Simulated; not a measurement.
The numbers below are computed, except where a source is named.
Ru3+, configuration [Ar] 3d10 4s2 4p5.75 4d5 5p0.25 (fractional occupations, a model configuration).

Code: a radial shooting solver on a logarithmic mesh with Libxc functionals. Model: scalar-relativistic Kohn-Sham, BP86, spin-polarised, spherical densities, point nucleus; open shells are filled with parallel spins first (spin-orbit coupling, left out, can overturn this in heavy ions).

Energy parts (eV):
total: -123247.954
kinetic: 127455.779
electron-nucleus: -295784.394
Hartree: 48709.415
exchange-correlation: -3628.754

Orbitals (lengths in bohr, moments of r in powers of bohr):
orbital  occ.  eigenvalue (eV)      <r^4>
1s up       1        -21980.04  5.906e-06
1s down     1        -21979.99  5.906e-06
2s up       1        -3193.019   0.001076
2s down     1        -3192.170   0.001075
2p up       3        -2863.620  0.0007706
2p down     3        -2862.951  0.0007702
3s up       1        -593.3364    0.05313
3s down     1        -592.8506    0.05300
3p up       3        -485.1579    0.05785
3p down     3        -484.6067    0.05762
3d up       5        -311.1922    0.05963
3d down     5        -310.3732    0.05917
4s up       1        -114.5730      1.982
4s down     1        -110.4862      1.955
4p up       3         -84.1818      3.006
4p down  2.75         -79.8839      2.998
4d up       5         -40.4959      9.442
4d down     0         -36.1755      10.54
5s up       0         -30.3523      66.20
5s down     0         -27.8574      77.99
5p up    0.25         -23.2039      120.8
5d up       0         -13.8838      469.2
4f up       0         -10.7564      486.7

The highest occupied level is 5p up at -23.204 eV. The configuration is held as typed, so some empty levels lie below it. Summed over all electrons, <r^2> = 27.70 bohr^2, which gives a Langevin (diamagnetic) susceptibility term of -21.9 x 10^-6 cm^3/mol.

The calculation behind this took 0.3 s of wall time on one thread (processor not recorded).
